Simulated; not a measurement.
Results of a calculation; reference values are marked as such.
Numerical settings for the hassium ion Hs+, [Rn] 5f14 6d5 7s2. Code: a radial shooting solver on a logarithmic mesh with Libxc functionals. Model: non-relativistic Kohn-Sham, BLYP, spin-unpolarised, spherical densities, point nucleus; relativity is left out, which matters for an element this heavy. The defaults (mesh step 0.008 in ln r, mesh end at 40 bohr or more with all orbitals vanishing there, Anderson mixing 0.5 over 9 steps, residual threshold near 1e-9 with the energy settled to 1e-9 hartree or 1e-11 of itself, here a cap of 63 iterations) give E = -37559.740 hartree and 7s at -11.463 eV in 13 iterations. Run on one thread of a shared host, so times are rough (Intel(R) Xeon(R) 6975P-C): 0.11 s of CPU time, 0.11 s wall, 13 iterations on 2686 mesh points. Changes against that run (0 stands for a change within the tolerance of the run):

setting                     iterations  converged  E (mhartree)  e(7s) (meV)  CPU (s)
mesh step in ln r 0.003             13        yes             0            0     0.27
mesh step in ln r 0.12               4         no      diverged            -     0.01
mesh step in ln r 0.08               2         no      diverged            -     0.01
mesh end (bohr) 12                  13        yes      +0.00421       +0.337      0.1
mesh end (bohr) 8                   13        yes         +2.13        +86.7      0.1
residual threshold 0.001             9        yes             0       +0.483     0.09
residual threshold 1e-05            11        yes             0      -0.0718     0.11
mixing 2.5                          14        yes             0            0     0.12
linear mixing, mixing 0.5           30        yes             0            0     0.18
linear mixing, mixing 0.05          63         no        +0.185         -164     0.43
mixing history 20                   17        yes             0            0     0.13
iteration cap 2                      2         no          +431    -5.92e+03     0.03

Settings that end as converged yet miss the energy by more than 1 mhartree: mesh end (bohr) 8 (+0.00213 hartree). A mesh that ends early acts as a hard wall.
